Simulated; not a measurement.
## MP2, SCS-MP2 and SOS-MP2 from spin components

System: pyridine (C$_{5}$H$_{5}$N), singlet, at a GFN2-xTB geometry. Level: MP2/STO-3G. Sums are taken with unrounded values, so a last digit can differ.

Here is a job for the program.
Input:
```yaml
crystal:
  periodic: [false, false, false]
  atoms:
    - {symbol: N, position_ang: [0.00742982, -0.00202824, 1.39890042]}
    - {symbol: C, position_ang: [-0.00729504, 0.00199145, -1.37352275]}
    - {symbol: C, position_ang: [0.00593743, 1.13226510, 0.72050688]}
    - {symbol: C, position_ang: [0.00169873, -1.13434967, 0.71724306]}
    - {symbol: C, position_ang: [-0.00577111, -1.19111707, -0.66858228]}
    - {symbol: C, position_ang: [-0.00131259, 1.19305082, -0.66514919]}
    - {symbol: H, position_ang: [-0.01303551, 0.00355852, -2.45435009]}
    - {symbol: H, position_ang: [0.01080092, 2.03373642, 1.31980399]}
    - {symbol: H, position_ang: [0.00318739, -2.03755505, 1.31394154]}
    - {symbol: H, position_ang: [-0.01026046, -2.14122739, -1.18042206]}
    - {symbol: H, position_ang: [-0.00224565, 2.14464139, -1.17425062]}
basis:
  gaussian:
    orbitals: STO-3G
magnetization: {spin_polarized: false}
correlation: {method: mp2}
```

It gave an SCF energy of -243.635792 Eh, a same-spin correlation energy of -0.072743 Eh and an opposite-spin one of -0.268501 Eh.

Work out the MP2, SCS-MP2 (6/5 and 1/3) and SOS-MP2 (1.3 and 0) correlation and total energies.

MP2: -0.268501 + (-0.072743) = -0.341243 Eh, total -243.977036 Eh, as the program printed. SCS-MP2: 1.2 × (-0.268501) + (-0.072743)/3 = -0.346448 Eh, total -243.982240 Eh. SOS-MP2: 1.3 × (-0.268501) = -0.349051 Eh, total -243.984843 Eh. Opposite spins carry 79 % of the MP2 correlation; same-spin pairs are already kept apart by exchange.
